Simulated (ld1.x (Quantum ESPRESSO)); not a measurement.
Values are calculated unless marked as measured or tabulated.
## Pseudopotentials across the periodic table

Generated with ld1.x 7.5 (TM, RRKJ, ultrasoft, PAW), atompaw 4.2 or ONCVPSP 4.0.1. The cutoff is in Ry: for ld1.x and atompaw files where the sum of valence levels is converged to 10 mRy in a Bessel basis, for ONCV files where the hardest occupied wave has 1 mHa per electron of residual kinetic energy. The error is the largest all-electron minus pseudo excitation energy over each file’s own four to seven test configurations (ionisations up to +4, promotions, holes and added fractions of an electron), all of which were solved. The labels leave out finer settings (local radius, basis sizes, second energies), which also bear on the numbers. Spin-polarised tests are not counted. The rows are a selection from randomly drawn settings: files with unsolved tests, undetermined cutoffs or missed reference levels are left out.

| element | potential | cutoff (Ry) | largest error (meV) | bound ghosts |
| --- | --- | --- | --- | --- |
| Be | TM, PBEsol, non-relativistic, rc 1.30/4.20/4.50 (spd), local d, core correction no, reference 2s1.75 2p0.25 | 25 | -127 | none |
| S | TM, LDA (PZ), non-relativistic, rc 1.40/1.10 (sp), local smoothed, core correction yes, reference 3s1.75 3p4.25 | 90 | +197 | none |
| Ca | TM semilocal, PBE, scalar-relativistic, rc 3.60/1.25/2.20 (spd), local s, core correction yes, reference 3p6 3d0 4s2 4p0 | 55 | -91 | none |
| Rh | RRKJ, PBE, scalar-relativistic, rc 2.65/3.85/1.95 (spd), local s, core correction no, reference 4d8 5s1 5p0 | 40 | -379 | none |
| I | RRKJ, LDA (PZ), scalar-relativistic, rc 1.70/1.80/1.10 (spd), local s, core correction no, reference 4d10 5s2 5p5 | 110 | -428 | none |
| Pt | TM semilocal, PBE, scalar-relativistic, rc 2.10/2.55/1.65 (spd), local d, core correction no, reference 5d9 6s1 6p0 | 40 | +28 | none |
| Ra | TM, LDA (PZ), scalar-relativistic, rc 3.85/3.45/4.20 (spd), local s, core correction yes, reference 6p6 6d0 7s2 7p0 | 8 | -206 | none |

Question: Fill in the row for Ag: TM, PW91, scalar-relativistic, rc 2.10/3.00/1.20 (spd), local s, core correction no, reference 4d10 5s0 5p1.

Answer: cutoff 80 Ry, largest error -1509 meV, bound ghosts: none.

Question: Fill in the row for As: TM, PBE, fully relativistic, rc 1.75/1.40 (sp), local smoothed, core correction yes, reference 4s2 4p1.

Answer: cutoff 45 Ry, largest error -162 meV, bound ghosts: none.

Time and hardware: 9 timed runs behind this took 0.71 to 3.1 s of wall time each (median 1.6 s), on one thread (processor not recorded).
